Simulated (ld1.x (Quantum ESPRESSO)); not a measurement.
Building the RRKJ potential for Ra (Z = 88) (revPBE, scalar-relativistic).

* Element: Ra
* Generator: ld1.x (Quantum ESPRESSO) 7.5
* Type: norm-conserving RRKJ (Kleinman–Bylander form)
* Functional: revPBE
* Relativity: scalar-relativistic
* Frozen core: [Xe] 4f14 5d10
* Valence charge: 10
* Reference configuration: 6s2 6p6 6d0 7s2 7p0
* Partial waves: 6s (bound): rc 2.40 bohr; 6p (bound): rc 2.80 bohr; 6d (bound, empty): rc 2.85 bohr
* Local potential: all-electron potential smoothed inside 2.15 bohr (lloc = -1)
* Core correction: a·sin(br)/r model core, default radius (core density twice the valence density)

Occupied shells without a wave of their own: 7s. They enter only through the test configuration that unscreens the potential, and ld1.x also counts them in the model core charge.

All-electron outer shells of the reference configuration (revPBE, scalar-relativistic, ld1.x):

```json
{"shell": "5p", "level (eV)": "-159.62", "outermost node (bohr)": "0.43", "outermost maximum (bohr)": "0.77"}
{"shell": "5d", "level (eV)": "-69.20", "outermost node (bohr)": "0.46", "outermost maximum (bohr)": "0.88"}
{"shell": "6s", "level (eV)": "-34.95", "outermost node (bohr)": "0.86", "outermost maximum (bohr)": "1.53"}
{"shell": "6p", "level (eV)": "-16.57", "outermost node (bohr)": "0.98", "outermost maximum (bohr)": "1.84"}
{"shell": "7s", "level (eV)": "-3.23", "outermost node (bohr)": "2.00", "outermost maximum (bohr)": "4.10"}
{"shell": "6d", "level (eV)": "-1.27", "outermost node (bohr)": "1.22", "outermost maximum (bohr)": "3.00"}
{"shell": "7p", "level (eV)": "-1.00", "outermost node (bohr)": "2.56", "outermost maximum (bohr)": "5.74"}
```

Results:

- Cutoffs needed: 18 Ry and 30 Ry (the cutoffs (Ry, on a coarse ladder) from which the occupation-weighted sum of valence levels, in a spherical-Bessel basis at the reference potential, stays within 10 and 1 mRy of its value at 400 Ry)
- Ghost test: no extra level below or beside the all-electron valence levels (s, p, d, f tested) (spherical-Bessel basis up to 400 Ry, 20 bohr box)
- Largest excitation error: -1125 meV (all-electron minus pseudo) for 6s2 6p6 6d0 7s0 7p0, out of 7 test configurations

ld1.x takes every shell without a wave as core, so the model core holds the 7s electrons as well and exchange and correlation see them twice. This cancels in the reference configuration, but the file is broken for other ones, and its errors say nothing about a proper core correction.

Generation and tests took about 2.3 s on one core of a shared server CPU.
